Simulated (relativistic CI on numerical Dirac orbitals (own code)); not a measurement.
Computed by Dirac-Coulomb-Breit CI, separate exchange-only KLI orbitals for each configuration, a model potential for QED, unscaled Slater integrals (own radial code, finite nucleus).

Configuration list (outside the closed core [Kr] 4d10 4f14): 5s2.5p6.5d, 5s2.5p6.5f, 5s2.5p5.5d2, 5s2.5p6.5g, 5s2.5p6.6s, 5s2.5p5.5d.5f, 5s.5p6.5d2, 5s2.5p5.5d.5g, 5s2.5p6.6p, 5s.5p6.5d.5f, 5s2.5p5.5d.6s, 5s2.5p6.6d, 5s.5p6.5d.5g, 5s2.5p6.6f, 5s2.5p5.5d.6p, 5s2.5p6.7s, 5s2.5p6.6g, 5s2.5p6.7p, 5s.5p6.5f.6s, 5s2.5p5.5d.6d, 5p6.5d3, 5p5.5d4, 5p5.5d3.5f, 5p6.5d.5f2, 5p6.5f3, 5p5.5d2.5f2, 5p6.5f2.5g, 5p6.5f2.6s, 5p5.5d.5f3, 5s.5p6.5f2, 5s.5p5.5f3. Double excitations out of closed p, d and f shells are left out; levels of such configurations are missing from the list, as are those of other unlisted configurations, and high levels can miss mixing partners. These lack a partner that the ground configuration has and come out too high: 5s2.5p5.5d.5g, 5s2.5p5.5d.6s, 5s2.5p5.5d.6p, 5s2.5p5.5d.6d, 5s2.5p6.6p.

At this charge energies of transitions that change n are usually good to better than 1 %, and those within a shell (Δn = 0) to a few per cent.

Outline of the computed level scheme of Ts XLIX. Lowest level of each configuration: 5s2.5p6.5d 2D_3/2 at 0.000 eV; 5s2.5p5.5d2 4D°_3/2 at 180.865 eV; 5s2.5p6.5f 2F°_5/2 at 299.892 eV; 5s2.5p6.6s 2S_1/2 at 397.760 eV; 5s2.5p5.5d.5f 4G_5/2 at 460.365 eV; 5s2.5p6.6p 2P°_1/2 at 461.505 eV.

Some strong electric-dipole decays among the lowest 45 levels: 5s2.5p6.6p 2P°_1/2 → 5s2.5p6.5d 2D_3/2 (5.4e+12 s⁻¹); 5s2.5p6.5f 2F°_5/2 → 5s2.5p6.5d 2D_3/2 (5.1e+12 s⁻¹); 5s2.5p5.5d2 2D°_5/2 → 5s2.5p6.5d 2D_5/2 (4.1e+12 s⁻¹); 5s2.5p6.5f 2F°_7/2 → 5s2.5p6.5d 2D_5/2 (3.3e+12 s⁻¹); 5s2.5p5.5d2 2P°_1/2 → 5s2.5p6.5d 2D_3/2 (3.3e+12 s⁻¹); 5s2.5p5.5d2 2P°_3/2 → 5s2.5p6.5d 2D_5/2 (2.9e+12 s⁻¹); 5s2.5p5.5d2 2D°_3/2 → 5s2.5p6.5d 2D_3/2 (2.9e+12 s⁻¹); 5s2.5p5.5d.5f 4F_3/2 → 5s2.5p5.5d2 4D°_1/2 (2.8e+12 s⁻¹).

LS names give the leading component of a level, which can be under half, so a name can repeat, a term be missing and a line seem to break the LS rules.

Time and hardware: the run behind this needed 10 s on one thread of Intel Xeon 6975P-C (Granite Rapids). The host was shared, so the time is rough.
